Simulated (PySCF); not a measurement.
Molecule: SMILES CC#CP(C)C(F)(F)F, C5H6F3P.

Bonds (- single, = double, # triple, : aromatic): C1-C2, C2#C3, C3-P4, P4-C5, P4-C6, C6-F7, C6-F8, C6-F9. C1 carries H10, H11, H12; C5 carries H13, H14, H15.

Frames of a GFN2-xTB Langevin trajectory at 400 K; GIAO PBE0/pcSseg-1 shieldings in PySCF 2.14, gas phase, non-relativistic; equivalent atoms averaged within each frame.

Shifts are taken against calculated references (same method and geometry level): $^{13}$C (σref 186.93), $^{1}$H (σref 31.72) vs TMS; $^{31}$P (σref 318.38) against H3PO4; $^{19}$F (σref 170.95) vs CFCl3. The references are static minima.

How do the shifts (ppm) fluctuate along the trajectory?

Results:


```tsv
time (fs)	C6	C2	C3	C5	C1	P4	F7/F8/F9	H10/H11/H12	H13/H14/H15
optimised geometry	141.4	114.3	78.7	12.9	6.1	-59.2	-75.2	2.21	1.62
250	139.9	132.7	87.8	17.2	12.2	-33.8	-70.3	2.45	2.36
425	151.8	130.8	92.7	23.4	13.3	-47.7	-49.0	2.67	2.98
625	133.2	115.1	87.1	13.3	5.7	-36.2	-83.5	1.45	2.46
800	144.2	111.4	78.0	11.9	10.5	-67.2	-60.3	3.54	1.95
1000	134.7	115.0	82.2	8.7	12.3	-77.8	-84.7	3.05	0.67
mean of frames	140.8	121.0	85.6	14.9	10.8	-52.5	-69.6	2.63	2.08
standard deviation	7.6	10.0	5.6	5.7	3.0	19.3	15.3	0.78	0.87
```

5 frames give an uncertainty of the mean of about the standard deviation over 2.2 at best, since frames this close in time may not be independent; classical motion lacks zero-point vibration, and the reference would need the same averaging.

Time and hardware: 6 timed runs behind this (PBE0/pcSseg-1 NMR shielding; inputs of 15 atoms) took 34 to 84 s of wall time each (median 36 s), on one thread of Intel Xeon Platinum 8488C (where recorded). Some hosts were shared, so the times are rough.
